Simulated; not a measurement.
Values are calculated unless marked as measured or tabulated.
Q: Neutral livermorium, configuration [Rn] 5f14 6d10 7s2 7p3 7d1 (a chosen configuration; the ground configuration is not known). Code: a radial shooting solver on a logarithmic mesh with Libxc functionals. Model: Dirac Kohn-Sham, BLYP, spin-unpolarised, spherical densities, point nucleus; open shells fill j = l - 1/2 first. Some entries of the table are withheld. Estimate them.

| orbital | occ. | eigenvalue (eV) | <1/r> (bohr^-1) | <r^2> (bohr^2) |
|---|---|---|---|---|
| 1s1/2 | 2 | -213602.2 | 215.8 | 0.0001205 |
| 2s1/2 | 2 | -44248.64 | 58.54 | 0.001705 |
| 2p1/2 | 2 | -42845.70 | 57.90 | (1) |
| 2p3/2 | 4 | -29392.39 | 30.00 | (2) |
| 3s1/2 | 2 | -11949.73 | 19.98 | 0.01145 |
| 3p1/2 | 2 | -11343.39 | 19.71 | 0.01001 |
| 3p3/2 | 4 | -8064.642 | 12.28 | 0.01604 |
| 3d3/2 | 4 | -7255.544 | 12.18 | (3) |
| 3d5/2 | 6 | -6729.545 | 11.21 | (4) |
| 4s1/2 | 2 | -3482.753 | 8.352 | 0.05162 |
| 4p1/2 | 2 | -3198.925 | 8.176 | 0.05016 |
| 4p3/2 | 4 | -2253.277 | 5.669 | 0.07416 |
| 4d3/2 | 4 | (5) | 5.502 | 0.06991 |
| 4d5/2 | 6 | (6) | 5.152 | 0.07652 |
| 4f5/2 | 6 | -1192.768 | 4.944 | 0.06468 |
| 4f7/2 | 8 | -1149.810 | 4.814 | 0.06754 |
| 5s1/2 | 2 | -944.5764 | 3.833 | 0.1973 |
| 5p1/2 | 2 | -818.7521 | 3.695 | 0.2046 |
| 5p3/2 | 4 | -540.6868 | 2.729 | 0.2975 |
| 5d3/2 | 4 | -370.6637 | 2.531 | 0.3301 |
| 5d5/2 | 6 | -332.9085 | 2.386 | 0.3612 |
| 6s1/2 | 2 | -193.9039 | 1.729 | 0.7827 |
| 6p1/2 | 2 | -147.0024 | 1.606 | 0.8827 |
| 5f5/2 | 6 | -129.9594 | 2.043 | 0.4662 |
| 5f7/2 | 8 | -121.4461 | 1.990 | 0.4883 |
| 6p3/2 | 4 | -83.5112 | 1.196 | 1.375 |
| 6d3/2 | 4 | -31.2441 | 0.9574 | (7) |
| 6d5/2 | 6 | -25.7026 | 0.8893 | (8) |
| 7s1/2 | 2 | -23.9105 | 0.6739 | 4.260 |
| 7p1/2 | 2 | -12.9168 | 0.5594 | 6.083 |
| 7p3/2 | 1 | -6.1579 | 0.3887 | 11.88 |
| 7d3/2 | 1 | -0.5530 | 0.1497 | 88.22 |
| 7d5/2 | 0 | -0.4939 | 0.1376 | 101.8 |

A: 
(1) 2p1/2 <r^2> (bohr^2): 0.001087
(2) 2p3/2 <r^2> (bohr^2): 0.002243
(3) 3d3/2 <r^2> (bohr^2): 0.01168
(4) 3d5/2 <r^2> (bohr^2): 0.01318
(5) 4d3/2 eigenvalue (eV): -1856.420
(6) 4d5/2 eigenvalue (eV): -1712.101
(7) 6d3/2 <r^2> (bohr^2): 2.115
(8) 6d5/2 <r^2> (bohr^2): 2.424

Time and hardware: the run behind this took 0.29 s of wall time on one thread (processor not recorded).
